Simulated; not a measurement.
`C[Si@@H](O)O[Si@H](O)Cl` + `O[SiH](F)O[SiH2]Cl` → `C[Si@H](O)O[Si@@H](O)F` + `O[SiH](Cl)O[SiH2]Cl`  (redistribution)

Isolated molecules relaxed with PBE0-D4/def2-TZVP; ΔE leaves out vibrations. CCSD(T)/CBS is the MP2 limit (def2-TZVPP, def2-QZVPP) plus CCSD(T) − MP2 in def2-TZVPP, frozen cores. Functionals use def2-TZVPP. B3LYP here is the variant with VWN-RPA as its local correlation; programs differ in this. Each species was taken in one conformer, which may not be the lowest.

| level | ΔE (kJ/mol) | difference from CCSD(T)/CBS |
| --- | --- | --- |
| B3LYP-D4 | 0.5 | 0.6 |
| ωB97X-V | 0.4 | 0.5 |
| r2SCAN | 0.4 | 0.5 |
| HF/def2-TZVPP | 1.6 | 1.7 |
| SCS-MP2/def2-TZVPP | 0.3 | 0.4 |
| CCSD/def2-TZVPP | 0.4 | 0.5 |
| HF/def2-QZVPP | 1.6 | 1.7 |
| MP2/def2-QZVPP | -0.1 | 0.0 |
| SCS-MP2/def2-QZVPP | 0.2 | 0.3 |
| CCSD/CBS(def2) | 0.1 | 0.2 |
| CCSD(T)/CBS | -0.1 | 0 |

Largest T1 diagnostic among the species: 0.012.

CCSD(T)/CBS has its own doubt, a few kJ/mol and more with outer-core shells, so smaller differences from it don't rank the levels.

Wall-clock times of runs on species here (10 to 14 atoms): PBE0-D4/def2-TZVPP single point (4 runs), 1.6 to 10 s each on 2 to 4 threads, plus one NVIDIA H100 GPU for 3 of the runs; PBE0-D4/def2-TZVP vibrational analysis, 67 s on 4 threads. They ran on AMD EPYC 7R13 or AMD EPYC 9R05. The hosts and some GPUs were shared, and the program was a development build.
